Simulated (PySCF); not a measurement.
## Inner-shell spinors of the heavy atoms in `[Cl][Pd-2]([Cl])([Cl])([Cl])([Cl])[Cl]`, [Cl₆Pd]2-

Bonds: Pd1-Cl2 2.325 Å, Pd1-Cl3 2.325 Å, Pd1-Cl4 2.325 Å, Pd1-Cl5 2.325 Å, Pd1-Cl6 2.324 Å, Pd1-Cl7 2.326 Å.

Total charge -2.

Level of theory for the core levels: PBE0/pcSseg-1 (x2c-TZVPall-2c with s functions decontracted on Pd), no solvent, Gaussian nuclear model, GFN2-xTB geometry (PySCF 2.14 with density-fitted X2C routines). The geometry comes from tight binding, so the shape of the complex may be an artefact. The ion is multiply charged and computed without its medium. The highest orbital is unbound, so the values hang on the basis.

Spinor energies are not binding energies: they lack relaxation and carry the functional's self-interaction error, while the splittings of deep shells compare well with spectra.

List the spinor energies −ε of Pd1 between 25 eV and 9 keV with their spin–orbit splittings (spin–orbit X2C-1e with SNSO screening).

Results:


| shell | −ε (eV) | splitting (eV) |
| --- | --- | --- |
| 2s | 3555.7 |  |
| 2p1/2 | 3295.2 | 159.10 |
| 2p3/2 | 3136.1 |  |
| 3s | 649.6 |  |
| 3p1/2 | 546.6 | 28.08 |
| 3p3/2 | 518.5 |  |
| 3d3/2 | 336.5 | 5.50 |
| 3d5/2 | 331.0 |  |
| 4s | 89.16 |  |
| 4p1/2 | 56.70 | 4.64 |
| 4p3/2 | 52.06 |  |

Run time: the PySCF run behind this (7 atoms in its input) took 12 min of wall time on one thread of Arm Neoverse V1, with a peak memory of 1.8 GiB. The host was shared, so the time is rough.
